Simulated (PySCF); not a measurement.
Compound: C6H9F.
Atom-mapped SMILES: `[F:1][C:2]1=[CH:3][CH2:4][CH2:5][CH2:6][CH2:7]1` (hydrogens: H8 on C3; H9, H10 on C4; H11, H12 on C5; H13, H14 on C6; H15, H16 on C7)

Structure used (PBE0-D3(BJ)/def2-SVP), in Å, numbered top down from 1:
```xyz
16
C6H9F angstrom
F      0.0494    2.7100   -1.0590
C      0.1695    1.4155   -0.7326
C      1.3647    0.8248   -0.7173
C      1.5334   -0.6125   -0.3208
C      0.2939   -1.1590    0.3820
C     -0.9773   -0.7578   -0.3573
C     -1.1280    0.7600   -0.4033
H      2.2396    1.4153   -1.0027
H      1.7600   -1.2210   -1.2169
H      2.4164   -0.7164    0.3319
H      0.2542   -0.7583    1.4102
H      0.3599   -2.2543    0.4740
H     -0.9322   -1.1471   -1.3892
H     -1.8648   -1.2110    0.1101
H     -1.4939    1.1535    0.5629
H     -1.8757    1.0660   -1.1539
```

Method: core-valence-separated Tamm–Dancoff BHandHLYP/aug-pcX-1 (pcseg-1 on H) in PySCF, non-relativistic, gas phase, PBE0-D3(BJ)/def2-SVP geometry. No empirical shift is added; at this level the pattern usually sits a few eV under experiment.

Problem. Give energies, oscillator strengths and core holes at the C K edge.

Solution. 
```csv
E (eV),f,core hole on,main final orbital,polarisation
283.17,0.0563,C3,LUMO+4 (32 %),normal to the local trigonal plane
284.90,0.0696,C2,LUMO+4 (33 %),normal to the local trigonal plane
285.50,0.0140,C5,LUMO (74 %),–
285.57,0.0146,C6,LUMO (66 %),–
285.65,0.0139,C4,LUMO (51 %),–
285.74,0.0169,C3,LUMO+3 (30 %),in the local trigonal plane
285.76,0.0140,C7,LUMO (33 %),–
286.01,0.0159,C7,LUMO+2 (30 %),–
286.03,0.0235,C5,LUMO+2 (35 %),–
286.11,0.0143,C6,spread,–
286.11,0.0389,C4,spread,–
286.40,0.0068,C4,LUMO+2 (37 %),–
286.71,0.0030,C5,LUMO+1 (46 %),–
286.75,0.0031,C6,LUMO+2 (31 %),–
286.76,0.0111,C7,spread,–
286.78,0.0038,C3,LUMO (56 %),in the local trigonal plane
286.82,0.0016,C3,LUMO+2 (66 %),normal to the local trigonal plane
286.89,0.0011,C3,spread,in the local trigonal plane
286.96,0.0024,C5,spread,–
286.97,0.0026,C6,LUMO+3 (34 %),–
287.06,0.0033,C4 + C5,"spread (2 roots, f summed)",–
287.14,0.0028,C7,LUMO (32 %),–
287.21,0.0008,C6,spread,–
287.27,0.0014,C3,LUMO+1 (40 %),in the local trigonal plane
287.28,0.0002,C4,spread,–
287.41,0.0010,C7,LUMO+1 (32 %),–
```

The first line with a tenth or more of the strongest one's intensity is at 283.17 eV (f = 0.056), with the hole on C3 (alkene CH carbon), polarised normal to the local trigonal plane: a 1s→π* resonance. The strongest listed is at 284.90 eV (f = 0.070; C2, 1s→π*).

Problem. Give energies, oscillator strengths and core holes at the F K edge.

Solution. 
```json
{"E (eV)": "686.28", "f": "0.0092", "core hole on": "F1", "main final orbital": "LUMO+4 (42 %)"}
{"E (eV)": "686.47", "f": "0.0155", "core hole on": "F1", "main final orbital": "spread"}
{"E (eV)": "687.14", "f": "0.0165", "core hole on": "F1", "main final orbital": "LUMO+3 (34 %)"}
{"E (eV)": "687.77", "f": "0.0021", "core hole on": "F1", "main final orbital": "LUMO+1 (48 %)"}
{"E (eV)": "687.87", "f": "0.0019", "core hole on": "F1", "main final orbital": "LUMO+2 (71 %)"}
{"E (eV)": "688.12", "f": "0.0085", "core hole on": "F1", "main final orbital": "LUMO (56 %)"}
{"E (eV)": "688.46", "f": "0.0018", "core hole on": "F1", "main final orbital": "LUMO+1 (40 %)"}
```

The first line with a tenth or more of the strongest one's intensity is at 686.28 eV (f = 0.009), with the hole on F1 (vinyl fluorine). The strongest listed is at 687.14 eV (f = 0.017; F1).

Roots within 0.03 eV whose holes lie on the same, on equivalent or on shared atoms are summed into one line, and the highest roots are left out, as the search may have cut off their partners. Final orbitals are the ground state's empty Kohn–Sham orbitals. A dash: too weak, shared between unlike atoms, or no plane or axis to refer to.

Problem. What are the wavelength and the wavenumber of the 286.76 eV line?

Solution. λ = 12398.42 eV Å/286.76 eV = 43.236 Å; 2.3129 × 10⁶ cm⁻¹.

The list ends where the root search ended, not at a threshold.

One conformer stands for the species.

Run time: the PySCF run behind this (16 atoms in its input) needed 31 s (wall time) on one thread (processor not recorded).
